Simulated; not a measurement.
`C#[C][ZnH]` + HBr → `[ZnH][Br]` + acetylene  (ligand exchange at a Zn–C bond)

Gas-phase electronic energies from the program, PBE0-D4/def2-TZVP geometries. CCSD(T)/CBS is the MP2 limit (def2-TZVPP, def2-QZVPP) plus CCSD(T) − MP2 in def2-TZVPP, frozen cores. This one scheme is used for every species. DFT in def2-TZVPP. For Br outer-core shells are correlated without core-valence functions, which leaves a few kJ/mol of doubt a bond. Scalar relativity is left out up to krypton.

`C#[C][ZnH]`:

```xyz
5

C     0.913    1.114    0.628
C     0.208    0.258    0.143
Zn   -0.885   -1.078   -0.608
H     1.534    1.868    1.055
H    -1.770   -2.163   -1.218
```

HBr:

Cartesian coordinates in Å:
```
Br 0.695 -0.092 -0.112
H -0.695 0.092 0.112
```

`[ZnH][Br]`:

Z-matrix (Å, degrees):
```
Zn
Br 1 2.242
H 1 1.524 2 180.0
```

`C#C`:

Cartesian coordinates in Å:
```
C -0.262 -0.054 0.535
C 0.262 0.054 -0.535
H -0.729 -0.150 1.488
H 0.729 0.150 -1.488
```

| level | ΔE (kcal/mol) | difference from CCSD(T)/CBS |
| --- | --- | --- |
| B97M-V | -24.9 | 2.1 |
| r2SCAN0-D4 | -27.1 | -0.1 |
| BHLYP-D4 | -28.2 | -1.2 |
| CAM-B3LYP-D4 | -25.8 | 1.2 |
| ωB97M-V | -25.9 | 1.1 |
| PBE-QIDH | -26.1 | 0.9 |
| BLYP | -24.8 | 2.2 |
| r2SCAN0 | -27.2 | -0.2 |
| RPA@PBE/def2-TZVPP | -21.2 | 5.8 |
| HF/def2-SVP | -30.5 | -3.5 |
| CCSD/def2-SVP | -25.5 | 1.5 |
| HF/def2-TZVPP | -31.3 | -4.3 |
| CCSD(T)/def2-TZVPP | -23.8 | 3.2 |
| MP2/def2-QZVPP | -25.6 | 1.4 |
| SCS-MP2/def2-QZVPP | -25.8 | 1.2 |
| MP2/CBS(def2) | -26.8 | 0.2 |
| CCSD(T)/CBS | -27.0 | 0 |

Largest T1 diagnostic among the species: 0.016.

From PBE to PBE0 (25 % exact exchange), in def2-TZVPP and without D4, ΔE moves by −1.8 kcal/mol. In def2-TZVPP, CCSD(T) changes the Hartree–Fock value by +7.6 kcal/mol (the triples alone add +1.1 kcal/mol) and MP2 by +7.7 kcal/mol. At CCSD(T), def2-SVP lies +2.5 kcal/mol from the extrapolated value and def2-TZVPP +3.2 kcal/mol.

Wall-clock times of runs on species here (2 to 5 atoms): CCSD(T)/def2-SVP single point (2 runs), 0.25 to 0.45 s each; CCSD(T)/def2-TZVPP single point (2 runs), 0.89 to 1.1 s each; B3LYP-D4/def2-TZVPP single point (4 runs), 0.45 to 3 s each; B97M-V/def2-TZVPP single point (4 runs), 0.85 to 4.7 s each; PBE0-D4/def2-TZVP vibrational analysis (2 runs), 3.5 to 6 s each; CCSD(T)/def2-QZVPP single point (2 runs), 6.5 to 10 s each. They ran on 2 threads of AMD EPYC 7R13 or Intel Xeon Platinum 8488C (where recorded). Some hosts were shared, so the times are rough. The program was a development build.
